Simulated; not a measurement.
Harmonic frequencies (cm⁻¹) at PBE0-D4/def2-TZVP from the program: 126, 272, 384, 457, 524, 569, 710, 1991, 2708.

Each molecule was computed in one conformer, which needn't be the lowest.

Which molecule is it?
A. `C#[C][Al]([Cl])[Cl]`
B. `[OH][AlH2]`
C. `[SH][AlH][Br]`
D. `[F][AlH][SH]`

C.

Wall-clock times of runs on species here: PBE0-D4/def2-TZVP vibrational analysis (4 runs), 22 to 55 s each. They ran on 2 to 4 threads of Arm Neoverse V2 (where recorded). Some shared hosts; development build.
